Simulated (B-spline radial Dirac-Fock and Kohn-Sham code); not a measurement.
## What relativity does to the binding energies of At⁵³⁺

System: astatine as At⁵³⁺ in the configuration [Ar] 3d10 4s2 4p2.

Both columns are ΔSCF binding energies of the configuration average from a radial finite-basis atomic code: non-relativistic Hartree-Fock with a point nucleus, and Dirac-Fock with a finite nucleus and the Coulomb interaction alone, averaged over the two j levels with weights 2j+1.

```csv
shell,Hartree-Fock (eV),Dirac-Fock (eV),shift (eV),shift (%)
1s,88665.1,99300.9,+10635.81,+12.00
2s,17609.2,20536.4,+2927.20,+16.62
2p,17072.4,18095.5,+1023.08,+5.99
3s,6361.2,7156.4,+795.24,+12.50
3p,6110.7,6434.4,+323.76,+5.30
3d,5662.4,5670.0,+7.58,+0.13
4s,3161.3,3448.0,+286.74,+9.07
4p,3058.4,3184.2,+125.87,+4.12
```

Relativity binds 1s, 2s, 2p, 3s, 3p, 3d, 4s, 4p more strongly, among those listed most of all 2s in relative terms.

Values without a named source are computed, but for edge energies of neutral atoms, which are taken from tables.
